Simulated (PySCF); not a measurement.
H4N, SMILES [NH4+], charge +1. Heavy atoms are numbered as in [NH4+:1]. Hydrogens are named by the atom that carries them.

Geometry: r2SCAN-D4/def2-TZVPD. The isomer is the one that the SMILES or the coordinates give; other isomers of the formula were not compared.

The numbers are results of PySCF with HF/def2-TZVPD, not measurements.

Mulliken values depend strongly on the basis, most of all with diffuse functions as here. ESP charges are fitted to the potential on shells at 1.4 to 2.0 van der Waals radii. Atomic charges (e), one atom of each kind:

```json
[
 {"atom": "N1 (NH4)", "IAO": "-0.47", "ESP fit": "-0.88", "meta-Löwdin": "?", "Mulliken": "-0.57"},
 {"atom": "H on N1", "IAO": "0.37", "ESP fit": "0.47", "meta-Löwdin": "?", "Mulliken": "0.39"}
]
```

Problem. Some entries are withheld; supply them. (Estimate from the structure and the level; the computed values follow.)

Solution. 
- N1 (NH4), meta-Löwdin: -0.31
- H on N1, meta-Löwdin: 0.33
